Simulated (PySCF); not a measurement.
C2H11N3Si3.
Atom-mapped SMILES: `[CH2:1]=[CH:2][SiH:3]1[NH:4][SiH2:5][NH:6][SiH2:7][NH:8]1` (hydrogens: H9, H10 on C1; H11 on C2; H12 on Si3; H13 on N4; H14, H15 on Si5; H16 on N6; H17, H18 on Si7; H19 on N8)

Theory: PBE0-D3(BJ)/def2-SVP geometry optimisation, gas phase in PySCF 2.14.0.

Task: Give the optimised bond lengths and angles.

Result: 
```tsv
bond	length (pm)	order
C1=C2	133.9	double
C2–Si3	186.6	single
Si3–N4, Si3–N8	174.6	single
N4–Si5, Si7–N8	173.4	single
Si5–N6, N6–Si7	174.0	single
C1–H9	109.7	single
C1–H10	109.6	single
C2–H11	109.9	single
Si3–H12	149.7	single
N4–H13, N8–H19	101.6	single
Si5–H14, Si7–H17	149.9	single
Si5–H15, Si7–H18	149.9	single
N6–H16	101.5	single
```

Bonds in one row agree within 1 pm and their mean is given. Orders are formal, as drawn. A selection of angles:
```tsv
angle	degrees
C2–C1–H9	121.5
C2–C1–H10	122.5
H9–C1–H10	116.0
C1–C2–Si3	122.8
C1–C2–H11	118.2
Si3–C2–H11	119.0
C2–Si3–N4	108.9
C2–Si3–H12	107.1
N4–Si3–N8	108.2
N4–Si3–H12	111.6
Si3–N4–Si5	125.6
Si3–N4–H13	115.6
Si5–N4–H13	118.7
N4–Si5–N6	105.0
N4–Si5–H14	108.7
N4–Si5–H15	115.3
N6–Si5–H14	114.8
N6–Si5–H15	106.3
H14–Si5–H15	107.0
Si5–N6–Si7	129.1
Si5–N6–H16	115.6
N6–Si7–H17	114.4
H16–N6–Si7	115.2
H19–N8–Si7	118.5
H19–N8–Si3	116.0
```

Dihedral angles: C1–C2–Si3–N4 -121° (anticlinal); C2–Si3–N4–Si5 -158° (antiperiplanar); Si3–N4–Si5–N6 8° (synperiplanar); N4–Si5–N6–Si7 36° (synclinal); Si5–N6–Si7–N8 -39° (synclinal); N6–Si7–N8–Si3 -3° (synperiplanar); C2–Si3–N8–Si7 154° (antiperiplanar). The mirror-image conformer, all signs reversed, is as good.

Si3 (SiH silicon) is tetrahedral (angles from 107.1° to 111.6°). N4 (nitrogen bridging silicon atoms) is planar (angles 125.6°, 118.7° and 115.6°, sum 359.8°, 0.03 Å off the plane of its three neighbours). N6 (nitrogen bridging silicon atoms) is planar (angles 129.1°, 115.6° and 115.2°, sum 359.9°, 0.03 Å off the plane of its three neighbours). Si5 (SiH2 silicon) is distorted tetrahedral (angles from 105.0° to 115.3°). The 6-membered ring Si3–N4–Si5–N6–Si7–N8 has internal angles of 105.0° to 129.1°; it is puckered, 0.22 Å rms from its mean plane, widest ring torsion 39°.

Point group: near Cs, missed by 0.13 Å at most; the miss may be what the optimiser left on a soft mode. PBE0-D3(BJ)/def2-SVP frequencies: not computed here. One conformer, not necessarily the lowest.

The run took 3.7 min wall on an Arm Neoverse V2 with one thread, shared host with 96 logical CPUs at a one-minute load of 24, and the process peaked at 0.77 GiB of memory. This is the geometry optimisation.
